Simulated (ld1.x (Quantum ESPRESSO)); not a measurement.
PBEsol ultrasoft dataset for Mn (Z = 25), scalar-relativistic all-electron reference.

- Element: manganese
- Generator: ld1.x (Quantum ESPRESSO) 7.5
- Type: ultrasoft
- Functional: PBEsol
- Relativity: scalar-relativistic
- Frozen core: [Ne] 3s2
- Valence charge: 13
- Reference configuration: 3p6 3d5 4s1 4p0 (charge +1)
- Partial waves: 4s (bound): rcut 1.65, rcutus 2.10 bohr; 4s channel at 1.1 Ry: rcut 1.65, rcutus 2.10 bohr; 3p (bound): rcut 1.50, rcutus 1.75 bohr; 4p (bound, empty): rcut 1.50, rcutus 1.75 bohr; 3d (bound): rcut 1.00, rcutus 1.40 bohr; 3d channel at 3.1 Ry: rcut 1.00, rcutus 1.40 bohr
- Local potential: all-electron potential smoothed inside 2.05 bohr (lloc = -2)
- Core correction: a·sin(br)/r model core, default radius (core density twice the valence density)
- Augmentation charge: PSQ, radius 0.70 bohr

All-electron outer shells of the reference configuration (PBEsol, scalar-relativistic, ld1.x):

| shell | level (eV) | outermost node (bohr) | outermost maximum (bohr) |
| --- | --- | --- | --- |
| 3s | -93.87 | 0.34 | 0.74 |
| 3p | -62.72 | 0.31 | 0.75 |
| 3d | -14.93 | – | 0.76 |
| 4s | -11.88 | 1.05 | 2.38 |
| 4p | -7.16 | 1.15 | 2.95 |

**Question.** Is a potential produced?

**Answer.** No. ld1.x (Quantum ESPRESSO) 7.5 stopped with "chargeps: negative rho": the spherical valence density built from the smooth waves and the augmentation charge turned negative at some radius.

The calculation behind this lasted 0.1 s of wall time on one thread (processor not recorded).
